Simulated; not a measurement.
**Two structures, one formula**

The two ends of one reaction step of CH8N2Si, closed shell (PBE0-D4/def2-TZVP).

A:

Si1  (-2.383, -0.592, -0.600)
C2  (1.955, 0.073, 0.614)
H3  (1.413, -0.719, 0.097)
N4  (-1.750, 0.145, 0.814)
N5  (-1.103, -0.283, -1.702)
H6  (3.027, -0.099, 0.521)
H7  (1.679, 0.070, 1.668)
H8  (1.712, 1.042, 0.175)
H9  (-0.859, 0.606, 0.923)
H10  (-2.278, 0.137, 1.671)
H11  (-0.244, 0.215, -1.525)
H12  (-1.169, -0.594, -2.657)
(Å)

B:

```xyz
12
angstrom
Si -0.4922 -0.8937 0.4371
C 1.3045 -0.2953 0.7495
H 0.0899 0.6667 -1.6133
N -1.3459 0.5520 0.9413
N -0.3358 -0.2551 -1.5514
H 2.0365 -0.8723 0.1748
H 1.5493 -0.4459 1.8058
H 1.4594 0.7704 0.5283
H -0.8886 1.3873 1.2773
H -2.2850 0.4815 1.2950
H -1.2805 -0.1926 -1.9140
H 0.1884 -0.9031 -2.1306
```

Computed with an electronic-structure code (basis: def2-TZVPP); correlated methods freeze the cores. B3LYP uses VWN-RPA correlation.

Which structure is lower at CCSD(T), and by how much? (To be estimated.)

Computed: A, by 0.670 eV (electronic energy, against the other). By their contacts, A is a complex of SiN₂H₄ ([NH2][Si][NH2]) + CH₄ and B is CH₈N₂Si ([CH3][Si]([NH2])[NH3]).

All methods give the same order:

| method | E(B) − E(A) (eV) |
| --- | --- |
| SPW92 | 0.379 |
| PBE-D4 | 0.563 |
| BLYP-D4 | 0.731 |
| r2SCAN-D4 | 0.627 |
| B97M-V | 0.685 |
| PBE0-D4 | 0.550 |
| B3LYP-D4 | 0.719 |
| r2SCAN0-D4 | 0.602 |
| BHLYP-D4 | 0.717 |
| CAM-B3LYP-D4 | 0.729 |
| wB97X-V | 0.642 |
| wB97M-V | 0.651 |
| B2PLYP | 0.755 |
| PBE-QIDH | 0.576 |
| RPA on PBE | 0.723 |
| HF | 0.929 |
| MP2 | 0.648 |
| CCSD | 0.705 |
| CCSD(T) | 0.670 |

No T1 diagnostic of these runs exceeds 0.012.

Labels in which every atom is bracketed show which atoms are joined, not bond orders.

For scale, one of the runs: CCSD(T)/def2-TZVPP, 247 basis functions, launched by `dft run in.yaml --threads 4 --pin off --events-out ev --progress --plain --max-ram 9574MiB`. Time: 93 s of wall clock on 4 CPU threads of an Arm Neoverse V2; the host was shared. Peak host memory: 5.1 GiB.
